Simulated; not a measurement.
Energy profile

The step: CH₄BClO ([CH3][O][BH][Cl]) → CH₂BClO ([Cl][B]1[CH2][O]1) + H₂; bonds formed: B1–C4, H2–H5; bonds broken: B1–H2, C4–H5 (atoms numbered as in the saddle structure below).

```
atom    x (Å)    y (Å)    z (Å)
  B1   0.1738  -0.1532   0.6428
  H2   1.4505  -0.4368   0.5177
  O3  -0.6158  -1.1103  -0.0229
  C4  -0.5378   0.0759  -0.7651
  H5   1.1287   0.2438  -0.1143
 Cl6  -0.1083   0.6602   2.1938
  H7  -1.3956   0.7429  -0.6963
  H8  -0.0956  -0.0224  -1.7559
```

Electronic energies by CCSD(T) at an estimated basis limit (MP2 extrapolated from triple and quadruple zeta, plus CCSD(T) − MP2 in triple zeta), on PBE0-D4/def2-TZVP structures; CH4BClO, closed shell; no counterpoise correction. Computed with an electronic-structure code (basis: def2-TZVPP and def2-QZVPP); correlated methods freeze the cores. Extrapolation: Hartree–Fock as exp(−7.88 √X), correlation as X^−2.97.

Task: Give the profile in eV, counted from the start structure. (An estimate is asked for; the value comes from the calculation.)

Result: By the calculation:
| point | eV |
| --- | --- |
| start structure | 0.000 |
| saddle | 3.080 |
| end structure | 2.022 |
| separated: CH2BClO (linked as [Cl][B]1[CH2][O]1; B1, O3, C4, Cl6, H7, H8; singlet) + H2 (H2, H5; singlet) | 2.056 |

T1 diagnostic: at most 0.015.

For scale, one of the runs: CCSD(T)/def2-TZVPP, 191 basis functions, launched by `dft run in.yaml --threads 2 --pin off --events-out ev --progress --plain --max-ram 4352MiB`. Hardware: 2 CPU threads of an Arm Neoverse V2, shared host. Wall time 46 s; peak host memory 2.1 GiB.
